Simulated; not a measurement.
Ionisation ladder of gadolinium, from Gd I to Gd XXII. Each ion is in the ground configuration listed by NIST, and IE = E(next ion) - E(this ion). All-electron calculation, Dirac Kohn-Sham, relativistic LDA (MacDonald-Vosko exchange, VWN5 correlation), spin-unpolarised, spherical densities, finite nucleus; open shells fill j = l - 1/2 first; Fermi nuclear charge, rms radius 5.1569 fm. Program: a radial shooting solver on a logarithmic mesh with Libxc functionals.

| species | configuration | E (hartree) | IE, Delta-SCF (eV) | -e(HOMO) (eV) | HOMO | IE, NIST (eV) | kind | error (eV) |
|---|---|---|---|---|---|---|---|---|
| Gd I | [Xe] 4f7 5d1 6s2 | -11252.7551 | 6.804 | 2.819 | 5d3/2 | 6.150 | exp. | +0.654 |
| Gd II | [Xe] 4f7 5d1 6s1 | -11252.5051 | 12.307 | 8.788 | 5d3/2 | 12.08 | semi-emp. | +0.231 |
| Gd III | [Xe] 4f7 5d1 | -11252.0528 | 20.251 | 15.563 | 5d3/2 | 20.54 | semi-emp. | -0.289 |
| Gd IV | [Xe] 4f7 | -11251.3086 | 43.376 | 33.638 | 4f7/2 | 44.4 | semi-emp. | -1.064 |
| Gd V | [Xe] 4f6 | -11249.7146 | 72.942 | 54.341 | 4f5/2 | - |  | - |
| Gd VI | [Kr] 4d10 4f6 5s2 5p5 | -11247.0340 | 87.644 | 70.514 | 4f5/2 | 89 | theory | -1.356 |
| Gd VII | [Kr] 4d10 4f6 5s2 5p4 | -11243.8131 | 102.83 | 87.415 | 4f5/2 | 106 | theory | -3.2 |
| Gd VIII | [Kr] 4d10 4f6 5s2 5p3 | -11240.0341 | 118.46 | 104.99 | 4f5/2 | 123 | theory | -4.5 |
| Gd IX | [Kr] 4d10 4f6 5s2 5p2 | -11235.6807 | 136.13 | 123.21 | 4f5/2 | 144 | theory | -7.9 |
| Gd X | [Kr] 4d10 4f5 5s2 5p2 | -11230.6782 | 160.82 | 149.33 | 4f5/2 | 165 | theory | -4.2 |
| Gd XI | [Kr] 4d10 4f5 5s2 5p1 | -11224.7681 | 178.43 | 169.57 | 5p1/2 | 183 | theory | -4.6 |
| Gd XII | [Kr] 4d10 4f5 5s2 | -11218.2110 | 205.00 | 190.39 | 4f5/2 | 213 | theory | -8.0 |
| Gd XIII | [Kr] 4d10 4f4 5s2 | -11210.6775 | 255.48 | 219.86 | 4f5/2 | 246 | theory | +9.5 |
| Gd XIV | [Kr] 4d10 4f5 | -11201.2890 | 246.63 | 235.05 | 4f5/2 | 268 | theory | -21.4 |
| Gd XV | [Kr] 4d10 4f2 5s2 | -11192.2256 | 285.97 | 280.32 | 5s1/2 | 288 | theory | -2.0 |
| Gd XVI | [Kr] 4d10 4f3 | -11181.7164 | 315.29 | 298.50 | 4f5/2 | 319 | theory | -3.7 |
| Gd XVII | [Kr] 4d10 4f2 | -11170.1298 | 349.76 | 332.31 | 4f5/2 | 352 | theory | -2.2 |
| Gd XVIII | [Kr] 4d10 4f1 | -11157.2761 | 385.54 | 367.44 | 4f5/2 | 384 | theory | +1.1 |
| Gd XIX | [Kr] 4d10 | -11143.1078 | 565.64 | 546.93 | 4d5/2 | 565 | theory | +0.6 |
| Gd XX | [Kr] 4d9 | -11122.3209 | 603.51 | 584.46 | 4d5/2 | 601 | theory | +2.5 |
| Gd XXI | [Kr] 4d8 | -11100.1423 | 642.05 | 622.67 | 4d5/2 | 639 | theory | +3.0 |
| Gd XXII | [Kr] 4d7 | -11076.5476 | 681.23 | 661.53 | 4d5/2 | 680 | theory | +1.2 |

Reference values: NIST Atomic Spectra Database (exp. = measured, semi-emp. = semi-empirical, theory = theoretical value adopted there). Errors are taken from the NIST values before rounding. The ionisation energy per charge of the ion left behind rises most, in proportion, at Gd IV ([Xe] 4f7), from 6.750 to 10.844 eV. Against the entries that are not theoretical the mean signed error is +2.2 % and the largest +10.6 %. Spin polarisation and multiplet splitting are left out, so open shells lie too high by an amount that depends on their filling. Where the value falls from one ion to the next, the NIST configurations are not the lowest of this model.

Beside tabulated values, note that spin-unpolarised runs miss the spin-polarisation part of the exchange energy of open shells. No tabulated value is given for the 4+ ions of Nd, Pm and Eu to Yb, where it belongs to another shell than the one emptied here.

Timing: 23 timed runs behind this needed 0.1 to 0.19 s of wall time each (median 0.14 s), on one thread (processor not recorded).
